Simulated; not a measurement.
A geometry optimisation was started from the structure below. H8O3Si3 (intended: SMILES O[Si](O)([SiH3])O[SiH3]), every atom displaced at random, sigma 0.10 A.

```xyz
14

O     -1.4390    -1.1478    -1.9140
Si    -0.3094    -0.5009    -0.5566
O     -0.3034    -1.9827     0.6440
Si    -1.5852     1.2139     0.4919
O      1.0480    -0.1495    -1.1360
Si     2.2400     0.0671     0.2172
H     -1.1987    -0.5008    -2.4471
H     -1.1205    -1.9465     0.9496
H     -1.3674     2.1769    -0.5491
H     -2.9117     1.0288     0.8512
H     -0.6798     1.4580     1.5884
H      3.5051     0.4934    -0.2337
H      2.4001    -1.3338     0.9861
H      1.7219     1.1239     1.1081
```
Charge 0, spin multiplicity 1.

Task: What does the optimisation end at, by PBE/def2-TZVP, restricted?

Result: After 49 energy evaluations the energy has fallen by 76.0 kcal/mol and the intended bonds are there. The end point (C1): minimum.

Final geometry:
Bonds (Å): O1–Si2 1.662, O1–H7 0.970, Si2–O3 1.656, Si2–Si4 2.349, Si2–O5 1.643, O3–H8 0.970, Si4–H9 1.499, Si4–H10 1.498, Si4–H11 1.496, O5–Si6 1.662, Si6–H12 1.493, Si6–H13 1.495, Si6–H14 1.494; angles (°): Si2–O1–H7 117.0, O1–Si2–O3 105.2, O1–Si2–Si4 111.7, O1–Si2–O5 112.6, O3–Si2–Si4 113.3, O3–Si2–O5 107.2, Si4–Si2–O5 106.9, Si2–O3–H8 115.8, Si2–Si4–H9 110.3, Si2–Si4–H10 110.3, Si2–Si4–H11 111.2, H9–Si4–H10 107.8, H9–Si4–H11 108.4, H10–Si4–H11 108.7, Si2–O5–Si6 140.9, O5–Si6–H12 107.1, O5–Si6–H13 111.0, O5–Si6–H14 110.1, H12–Si6–H13 109.5, H12–Si6–H14 109.6, H13–Si6–H14 109.5.

Bonds are judged by distance (1.2 times the sum of covalent radii, 1.32 for bridging hydrogen, 1.5 where pieces are held stiffly; atoms across a flat four-ring of two O, N, S or halogen bridges, and doubly bridged s-block atoms, are not joined).

The first relaxation and Hessian took very roughly 19 core-minutes.
